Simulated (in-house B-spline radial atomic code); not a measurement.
Checks on a self-consistent run for Db⁴⁺, [Ne] 3s2 (3p1/2)1 (3p3/2)4 3d10 4s2 4p6 4d10 4f14 5s2 5p6 5d10 5f14 6s2 6p6 6d2. Level of theory: Dirac-Hartree-Fock, average of the jj configuration, Fermi nucleus of rms radius 5.95995 fm; calculated with a B-spline radial code for spherical atoms.

```
orbital    q       ε (Eh)     <1/r>         <r²>  small-component weight
  1s1/2    2  -5964.80172   159.128  0.000175717                 0.17487
  2s1/2    2  -1188.84014   41.6858   0.00252246                0.042484
  2p1/2    2  -1151.76477   41.7848   0.00167924                0.042771
  2p3/2    4   -873.29091   26.6238   0.00282147                0.033886
  3s1/2    2   -318.88021   14.8848    0.0164197                0.014898
  3p1/2    1   -302.78150   14.8056    0.0146129                0.014864
  3p3/2    4   -235.01737   10.7982    0.0204027                0.012299
  3d3/2    4   -208.79628   10.6822    0.0150589                0.012158
  3d5/2    6   -196.97041   9.99728    0.0165715                0.011565
  4s1/2    2    -91.27097   6.38711    0.0738206               0.0057078
  4p1/2    2    -83.07126   6.32219    0.0722833               0.0056754
  4p3/2    4    -64.16507    4.9373    0.0959457                0.004662
  4d3/2    4    -51.56797   4.76632    0.0919901                0.004431
  4d5/2    6    -48.27813   4.52161    0.0989887               0.0042049
  4f5/2    6    -31.67555   4.29997    0.0862309               0.0038569
  4f7/2    8    -30.76920   4.21224    0.0892017               0.0037702
  5s1/2    2    -23.96268   2.89791     0.296718               0.0020164
  5p1/2    2    -20.39670   2.79424     0.312885                0.001921
  5p3/2    4    -15.28846   2.27852       0.4123               0.0015425
  5d3/2    4    -10.03612   2.06543     0.482797               0.0013107
  5d5/2    6     -9.26044   1.96616     0.521706               0.0012245
  5f5/2    6     -3.12029   1.55303     0.825694              0.00080584
  5f7/2    8     -2.98398   1.51297     0.867871              0.00077181
  6s1/2    2     -5.26901   1.23973      1.36172              0.00053189
  6p1/2    2     -4.01417    1.1389      1.58999              0.00046167
  6p3/2    4     -3.02943   0.91725      2.23666              0.00032284
  6d3/2  0.8     -1.69628  0.689654      3.84734              0.00018454
  6d5/2  1.2     -1.63650  0.654298      4.19112               0.0001663
```

Electron-electron repulsion V_ee = 13538.9946 hartree.

What total energy follows from the eigenvalues?

The eigenvalues count the repulsion twice, so E = Σqε - V_ee = -25861.267 - 13538.995 = -39400.261 hartree; the run printed -39400.261.

Does the Dirac virial theorem hold?

For a point nucleus E = -2c²Σq·w, with w the small-component weight. Here Σq·w = 1.0466 and c = 137.0360, so the ratio E/(-2c²Σq·w) is 1.002331; the finite nucleus accounts for the departure from 1.

What diamagnetic shielding (Lamb formula) and susceptibility (Langevin formula) do the radii give?

σ = (α²/3)Σq<1/r> = 1004.78/(3·137.036²) = 17835 ppm, and χ = -0.79199×10⁻⁶·Σq<r²> = -36.4×10⁻⁶ cm³/mol with Σq<r²> = 45.962 bohr². Both are non-relativistic formulas without the paramagnetism of open shells; for so heavy an element the full relativistic shielding is larger by tens of per cent and can be twice as large.

Timing: the calculation behind this needed 1.6 s of wall time on one thread (processor not recorded).
